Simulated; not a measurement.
## Molecular dynamics of CH3B2FO

Input:

```yaml
crystal:
  periodic: [false, false, false]
  atoms:
    - { symbol: B, position_ang: [-0.781, 0.388839, 1.43895] }
    - { symbol: B, position_ang: [0.042475, 0.239606, 0.02889] }
    - { symbol: O, position_ang: [0.94555, 0.881515, -0.822971] }
    - { symbol: C, position_ang: [0.519748, -0.473913, -1.250585] }
    - { symbol: F, position_ang: [1.535106, -1.42731, -1.166604] }
    - { symbol: H, position_ang: [-1.876476, 0.871643, 1.472462] }
    - { symbol: H, position_ang: [-0.336992, -0.034306, 2.46683] }
    - { symbol: H, position_ang: [0.043689, -0.503175, -2.222872] }
basis:
  gaussian: { orbitals: "6-31G" }
hamiltonian:
  xc: pbe0
md:
  timestep: 2.5
  n_steps: 40
  ensemble: nve
  temperature: 400.0
  initial_velocities: maxwell_boltzmann
  seed: 123374
scf:
  lower_state_search: "off"
```

Run as:

```bash
$ dft run input.yaml --threads 1 --pin off --max-ram 2048MiB --backend cpu --events-out ev --progress --plain --runs-dir out
```

It starts from a relaxed structure.

Output, in part (step lines, the closing report, with atoms numbered from 0):

```
md step     0: t =     0.00 fs  T =   400.0 K  F+E_penalty+E_count = -7190.51076622 eV  E_kin = 0.310224 eV  conserved = -7190.20054222 eV  (13 SCF iters)
md step     1: t =     2.50 fs  T =   203.1 K  F+E_penalty+E_count = -7190.25646642 eV  E_kin = 0.157494 eV  conserved = -7190.09897229 eV  (21 SCF iters)
md step     2: t =     5.00 fs  T =   246.3 K  F+E_penalty+E_count = -7190.35417277 eV  E_kin = 0.191048 eV  conserved = -7190.16312452 eV  (21 SCF iters)
md step     3: t =     7.50 fs  T =    57.1 K  F+E_penalty+E_count = -7190.00778045 eV  E_kin = 0.044278 eV  conserved = -7189.96350261 eV  (21 SCF iters)
md step     4: t =    10.00 fs  T =   219.3 K  F+E_penalty+E_count = -7190.10726284 eV  E_kin = 0.170065 eV  conserved = -7189.93719822 eV  (20 SCF iters)
md step     5: t =    12.50 fs  T =   182.2 K  F+E_penalty+E_count = -7190.05633454 eV  E_kin = 0.141308 eV  conserved = -7189.91502677 eV  (21 SCF iters)
md step     6: t =    15.00 fs  T =   393.7 K  F+E_penalty+E_count = -7190.39984386 eV  E_kin = 0.305342 eV  conserved = -7190.09450212 eV  (21 SCF iters)
md step     7: t =    17.50 fs  T =   432.4 K  F+E_penalty+E_count = -7190.06926542 eV  E_kin = 0.335340 eV  conserved = -7189.73392570 eV  (20 SCF iters)
md step     8: t =    20.00 fs  T =   693.5 K  F+E_penalty+E_count = -7189.77485923 eV  E_kin = 0.537874 eV  conserved = -7189.23698486 eV  (20 SCF iters)
md step     9: t =    22.50 fs  T =   147.5 K  F+E_penalty+E_count = -7189.32240064 eV  E_kin = 0.114359 eV  conserved = -7189.20804120 eV  (20 SCF iters)
md step    10: t =    25.00 fs  T =  1007.3 K  F+E_penalty+E_count = -7190.16942959 eV  E_kin = 0.781202 eV  conserved = -7189.38822734 eV  (20 SCF iters)
md step    11: t =    27.50 fs  T =  2402.0 K  F+E_penalty+E_count = -7187.40788687 eV  E_kin = 1.862864 eV  conserved = -7185.54502286 eV  (27 SCF iters)
md step    12: t =    30.00 fs  T = 15875.8 K  F+E_penalty+E_count = -7186.24074956 eV  E_kin = 12.312667 eV  conserved = -7173.92808288 eV  (51 SCF iters)
md step    13: t =    32.50 fs  T = 12637.3 K  F+E_penalty+E_count = -7183.99938720 eV  E_kin = 9.800999 eV  conserved = -7174.19838782 eV  (23 SCF iters)
md step    14: t =    35.00 fs  T = 11653.2 K  F+E_penalty+E_count = -7183.31480468 eV  E_kin = 9.037775 eV  conserved = -7174.27702976 eV  (23 SCF iters)
md step    15: t =    37.50 fs  T = 11304.4 K  F+E_penalty+E_count = -7183.06678391 eV  E_kin = 8.767242 eV  conserved = -7174.29954203 eV  (24 SCF iters)
md step    16: t =    40.00 fs  T = 11160.1 K  F+E_penalty+E_count = -7182.96073958 eV  E_kin = 8.655354 eV  conserved = -7174.30538526 eV  (29 SCF iters)
md step    17: t =    42.50 fs  T = 11104.5 K  F+E_penalty+E_count = -7182.91648263 eV  E_kin = 8.612234 eV  conserved = -7174.30424889 eV  (30 SCF iters)
md step    18: t =    45.00 fs  T = 11145.8 K  F+E_penalty+E_count = -7182.95534547 eV  E_kin = 8.644221 eV  conserved = -7174.31112404 eV  (30 SCF iters)
md step    19: t =    47.50 fs  T = 11174.3 K  F+E_penalty+E_count = -7182.98298752 eV  E_kin = 8.666337 eV  conserved = -7174.31665045 eV  (31 SCF iters)
md step    20: t =    50.00 fs  T = 11114.2 K  F+E_penalty+E_count = -7182.92617474 eV  E_kin = 8.619732 eV  conserved = -7174.30644302 eV  (26 SCF iters)
md step    21: t =    52.50 fs  T = 11105.7 K  F+E_penalty+E_count = -7182.92355647 eV  E_kin = 8.613163 eV  conserved = -7174.31039363 eV  (24 SCF iters)
md step    22: t =    55.00 fs  T = 11104.8 K  F+E_penalty+E_count = -7182.92400343 eV  E_kin = 8.612403 eV  conserved = -7174.31160008 eV  (24 SCF iters)
md step    23: t =    57.50 fs  T = 11057.6 K  F+E_penalty+E_count = -7182.88583191 eV  E_kin = 8.575796 eV  conserved = -7174.31003556 eV  (25 SCF iters)
md step    24: t =    60.00 fs  T = 11008.9 K  F+E_penalty+E_count = -7182.84692809 eV  E_kin = 8.538053 eV  conserved = -7174.30887535 eV  (25 SCF iters)
md step    25: t =    62.50 fs  T = 10968.7 K  F+E_penalty+E_count = -7182.82013309 eV  E_kin = 8.506892 eV  conserved = -7174.31324120 eV  (30 SCF iters)
md step    26: t =    65.00 fs  T = 10905.6 K  F+E_penalty+E_count = -7182.76690765 eV  E_kin = 8.457961 eV  conserved = -7174.30894701 eV  (29 SCF iters)
md step    27: t =    67.50 fs  T = 10925.7 K  F+E_penalty+E_count = -7182.77290572 eV  E_kin = 8.473516 eV  conserved = -7174.29938935 eV  (24 SCF iters)
md step    28: t =    70.00 fs  T = 11106.2 K  F+E_penalty+E_count = -7182.92638060 eV  E_kin = 8.613490 eV  conserved = -7174.31289053 eV  (25 SCF iters)
md step    29: t =    72.50 fs  T = 11252.5 K  F+E_penalty+E_count = -7183.04388912 eV  E_kin = 8.727023 eV  conserved = -7174.31686654 eV  (25 SCF iters)
md step    30: t =    75.00 fs  T = 11300.7 K  F+E_penalty+E_count = -7183.07550617 eV  E_kin = 8.764396 eV  conserved = -7174.31111041 eV  (25 SCF iters)
md step    31: t =    77.50 fs  T = 11374.2 K  F+E_penalty+E_count = -7183.12437798 eV  E_kin = 8.821386 eV  conserved = -7174.30299241 eV  (25 SCF iters)
md step    32: t =    80.00 fs  T = 11592.7 K  F+E_penalty+E_count = -7183.30097806 eV  E_kin = 8.990825 eV  conserved = -7174.31015280 eV  (24 SCF iters)
md step    33: t =    82.50 fs  T = 11844.5 K  F+E_penalty+E_count = -7183.49957919 eV  E_kin = 9.186101 eV  conserved = -7174.31347842 eV  (24 SCF iters)
md step    34: t =    85.00 fs  T = 11967.5 K  F+E_penalty+E_count = -7183.61312022 eV  E_kin = 9.281533 eV  conserved = -7174.33158752 eV  (24 SCF iters)
md step    35: t =    87.50 fs  T = 11818.2 K  F+E_penalty+E_count = -7183.48411750 eV  E_kin = 9.165726 eV  conserved = -7174.31839181 eV  (24 SCF iters)
md step    36: t =    90.00 fs  T = 11645.7 K  F+E_penalty+E_count = -7183.33297640 eV  E_kin = 9.031958 eV  conserved = -7174.30101792 eV  (23 SCF iters)
md step    37: t =    92.50 fs  T = 11626.4 K  F+E_penalty+E_count = -7183.34431656 eV  E_kin = 9.017002 eV  conserved = -7174.32731447 eV  (23 SCF iters)
md step    38: t =    95.00 fs  T = 11484.2 K  F+E_penalty+E_count = -7183.22343010 eV  E_kin = 8.906698 eV  conserved = -7174.31673178 eV  (23 SCF iters)
md step    39: t =    97.50 fs  T = 11267.1 K  F+E_penalty+E_count = -7183.04572498 eV  E_kin = 8.738274 eV  conserved = -7174.30745068 eV  (23 SCF iters)
md step    40: t =   100.00 fs  T = 11194.8 K  F+E_penalty+E_count = -7182.98092542 eV  E_kin = 8.682255 eV  conserved = -7174.29866997 eV  (24 SCF iters)
Total energy: -7182.98095302 eV, -263.9696812243 hartree
Atom 0 at    -1.012391     0.591985     1.506134 Å, force    -0.102347    -0.162850     1.291411 eV/Å
Atom 1 at     0.256641    -0.256036     0.898879 Å, force    -0.532910     1.230679    -2.502488 eV/Å
Atom 2 at     1.369446     0.899624    -0.730967 Å, force    -1.758070    -4.091319     0.343792 eV/Å
Atom 3 at     0.997905    -0.337175    -0.454837 Å, force     3.062982     3.148720     1.070300 eV/Å
Atom 4 at     1.716042    -1.399995    -0.991922 Å, force    -0.985248     0.523514     0.025220 eV/Å
Atom 5 at    -1.361329     0.173511     2.605463 Å, force    -0.425080     0.353969    -0.586478 eV/Å
Atom 6 at    -1.527778     1.624055     1.023828 Å, force     0.739744    -1.002762     0.356601 eV/Å
Atom 7 at   -14.931822    -0.758188   -26.197790 Å, force     0.000930     0.000049     0.001643 eV/Å
Dipole moment:     0.153155    -0.257362     1.151664 e Å
```

All steps were run. The conserved energy changed by up to 2000 meV per atom, so the integration failed: the time step of 2.5 fs is too long for the fastest motions that this run met, and the later frames carry no physical meaning.

Parted: B2–O3 1.40 → 2.29 Å, C4–H8 1.08 → 30.28 Å. It ends as CH2B2FO + H. Pairs count as bonded within 1.25 times the sum of covalent radii (0.12 Å more for H–H).

Last frame:

```xyz
8
Properties=species:S:1:pos:R:3
B -1.012 0.592 1.506
B 0.257 -0.256 0.899
O 1.369 0.900 -0.731
C 0.998 -0.337 -0.455
F 1.716 -1.400 -0.992
H -1.361 0.173 2.606
H -1.528 1.624 1.024
H -14.932 -0.758 -26.198
```

Run time: 60 s on 1 thread of Arm Neoverse V1, with other jobs on the host, peak memory 0.095 GiB.
